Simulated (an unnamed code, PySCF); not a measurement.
Gas-phase reaction in SMILES: C[SiH](N[SiH3])N[SiH3] + 5 [H][H] (H2) → C (CH4) + 2 N (NH3) + 3 [SiH4] (SiH4)
Geometries: B3LYP-D3(BJ)/def2-TZVP minima from the unnamed code, one conformer each, not searched for the lowest. Frequencies are from the unnamed code or PySCF.

Property: energy of full hydrogenation (enthalpy at 298 K, with B3LYP-D3(BJ) rigid-rotor harmonic-oscillator terms), in kJ/mol. Correlated levels leave the core frozen unless marked. Spin-orbit coupling is left out. Non-relativistic. CBS(X,Y): correlation extrapolated as X^-3; Hartree-Fock from the larger set. [CCSD(T)-MP2]/basis is that difference in the basis named.

```tsv
level	program	energy of full hydrogenation (kJ/mol)
HF/aug-cc-pV(D+d)Z	unnamed code	20.1
HF/cc-pV(Q+d)Z	unnamed code	92.0
PBE-D3(BJ)/def2-TZVPD	unnamed code + dftd3	151.7
B3LYP-D3(BJ)/def2-TZVPD	unnamed code + dftd3	165.0
B2GP-PLYP-D4/def2-TZVPD	unnamed code + dftd4	177.4
B2PLYP-D3(BJ)/def2-TZVPD	unnamed code + dftd3	178.0
MP2/cc-pV(T+d)Z	unnamed code	203.5
SCS-MP2/6-31G*	unnamed code	188.9
CCSD(T)/aug-cc-pV(D+d)Z	unnamed code	91.0
RI-MP2/CBS(aug-cc-pV(T+d)Z,aug-cc-pV(Q+d)Z)+[CCSD(T)-MP2]/aug-cc-pV(T+d)Z	unnamed code	177.0
```
